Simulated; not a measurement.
Values are calculated unless marked as measured or tabulated.
Ac3+, configuration [Hg] 6p5 6d1 (not the ground configuration).

Code: a radial shooting solver on a logarithmic mesh with Libxc functionals. Model: Dirac Kohn-Sham, PBEsol, spin-unpolarised, spherical densities, point nucleus; open shells fill j = l - 1/2 first.

Energy parts (hartree):
| part | energy |
|---|---|
| total | -25777.6502 |
| kinetic | 31090.0245 |
| electron-nucleus | -66033.4474 |
| Hartree | 9609.0559 |
| exchange-correlation | -443.2831 |

Orbitals (lengths in bohr, moments of r in powers of bohr; r(max) is where P^2 peaks):
| orbital | occ. | eigenvalue (hartree) | r(max) | <r^2> | <r> | <1/r> |
|---|---|---|---|---|---|---|
| 1s1/2 | 2 | -3927.805 | 0.008603 | 0.0002869 | 0.01432 | 116.0 |
| 2s1/2 | 2 | -725.0521 | 0.05101 | 0.004252 | 0.05942 | 29.11 |
| 2p1/2 | 2 | -698.3160 | 0.03672 | 0.002951 | 0.04833 | 29.01 |
| 2p3/2 | 4 | -578.8897 | 0.04527 | 0.004121 | 0.05815 | 21.93 |
| 3s1/2 | 2 | -181.4280 | 0.1438 | 0.02750 | 0.1546 | 10.62 |
| 3p1/2 | 2 | -169.3167 | 0.1334 | 0.02480 | 0.1455 | 10.51 |
| 3p3/2 | 4 | -142.0477 | 0.1505 | 0.03098 | 0.1633 | 8.647 |
| 3d3/2 | 4 | -122.6795 | 0.1160 | 0.02335 | 0.1411 | 8.551 |
| 3d5/2 | 6 | -117.0553 | 0.1206 | 0.02501 | 0.1463 | 8.162 |
| 4s1/2 | 2 | -45.72991 | 0.3209 | 0.1288 | 0.3375 | 4.541 |
| 4p1/2 | 2 | -40.33884 | 0.3172 | 0.1291 | 0.3366 | 4.428 |
| 4p3/2 | 4 | -33.34963 | 0.3508 | 0.1576 | 0.3725 | 3.784 |
| 4d3/2 | 4 | -24.70745 | 0.3393 | 0.1588 | 0.3711 | 3.600 |
| 4d5/2 | 6 | -23.41235 | 0.3492 | 0.1681 | 0.3820 | 3.463 |
| 4f5/2 | 6 | -12.08383 | 0.2998 | 0.1666 | 0.3761 | 3.180 |
| 4f7/2 | 8 | -11.75760 | 0.3042 | 0.1714 | 0.3817 | 3.129 |
| 5s1/2 | 2 | -10.50732 | 0.6747 | 0.5708 | 0.7144 | 1.984 |
| 5p1/2 | 2 | -8.47853 | 0.6975 | 0.6278 | 0.7475 | 1.870 |
| 5p3/2 | 4 | -6.90564 | 0.7698 | 0.7691 | 0.8277 | 1.635 |
| 5d3/2 | 4 | -3.95365 | 0.8437 | 1.012 | 0.9433 | 1.405 |
| 5d5/2 | 6 | -3.72560 | 0.8683 | 1.076 | 0.9727 | 1.355 |
| 6s1/2 | 2 | -2.34541 | 1.457 | 2.789 | 1.582 | 0.8367 |
| 6p1/2 | 2 | -1.76880 | 1.597 | 3.473 | 1.762 | 0.7427 |
| 6p3/2 | 3 | -1.50195 | 1.781 | 4.310 | 1.964 | 0.6547 |
| 6d3/2 | 1 | -0.81990 | 2.309 | 7.806 | 2.632 | 0.4816 |
| 6d5/2 | 0 | -0.79355 | 2.379 | 8.261 | 2.708 | 0.4672 |

The highest occupied level is 6d3/2 at -22.311 eV. Summed over all electrons, <r^2> = 54.90 bohr^2, which gives a Langevin (diamagnetic) susceptibility term of -43.5 x 10^-6 cm^3/mol.

Run time: the calculation behind this took 0.27 s on one thread (processor not recorded).
